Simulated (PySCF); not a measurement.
PySCF input for B(F)(Cl)2(NH3) (BCl2FH3N), SMILES ClB(F)Cl.N (of its parts, which are bonded in the computed structure), neutral, multiplicity 1, C-PCM-M06-2X/def2-SVP. Geometry optimised at B3LYP-D3(BJ)/def2-SVP. The structure was generated by enumeration; whether it is a known compound was not checked.

```python
import numpy as np
from pyscf import gto, scf, dft
from pyscf.solvent import pcm

mol = gto.M(
    atom='''
    B     0.21766501    0.23295951   -0.00000000
    F     1.41521768    0.88171355    0.00000001
    Cl   -0.11597743   -0.70930730    1.55176451
    Cl   -0.11597742   -0.70930729   -1.55176452
    N    -0.91489655    1.42581864    0.00000001
    H    -1.85302438    1.01743884    0.00000000
    H    -0.81237575    2.00902960    0.83654156
    H    -0.81237575    2.00902960   -0.83654154
    ''',
    basis='def2-SVP',
    charge=0,
    spin=0,
    max_memory=1600,
    verbose=3,
)
mf = dft.RKS(mol, xc='m06-2x').density_fit(auxbasis='def2-universal-jkfit')
mf.grids.level = 4
mf.conv_tol = 1e-9
mf.max_cycle = 100
mf.kernel()
res = {}
for name, eps in {'water': 78.355, 'chlorobenzene': 5.6968, 'n-hexane': 1.8819}.items():
    s = mf.PCM()
    s.with_solvent.method, s.with_solvent.eps, s.with_solvent.lebedev_order = 'C-PCM', eps, 29
    s.kernel(mf.make_rdm1())
    res[name] = (s.e_tot, eps, s.dip_moment(), s.mo_energy, s.converged)
    print(f'{name}: electrostatic solvation free energy {(s.e_tot - mf.e_tot) * 627.509474:.3f} kcal/mol')
```

Program output:

```
converged SCF energy = -1101.31560724215

WARN: PCM is an experimental feature. It is still in testing.
Features and APIs may be changed in the future.

converged SCF energy = -1101.34356449484
Dipole moment(X, Y, Z, Debye): -4.83876,  6.25181,  0.00000
water: electrostatic solvation free energy -17.543 kcal/mol

WARN: PCM is an experimental feature. It is still in testing.
Features and APIs may be changed in the future.

converged SCF energy = -1101.3383911531
Dipole moment(X, Y, Z, Debye): -4.69664,  6.05626,  0.00000
chlorobenzene: electrostatic solvation free energy -14.297 kcal/mol

WARN: PCM is an experimental feature. It is still in testing.
Features and APIs may be changed in the future.

converged SCF energy = -1101.32791287077
Dipole moment(X, Y, Z, Debye): -4.41188,  5.66330,  0.00000
n-hexane: electrostatic solvation free energy -7.722 kcal/mol
```

Self-consistency was reached.

Cost: very roughly 60 core-seconds.
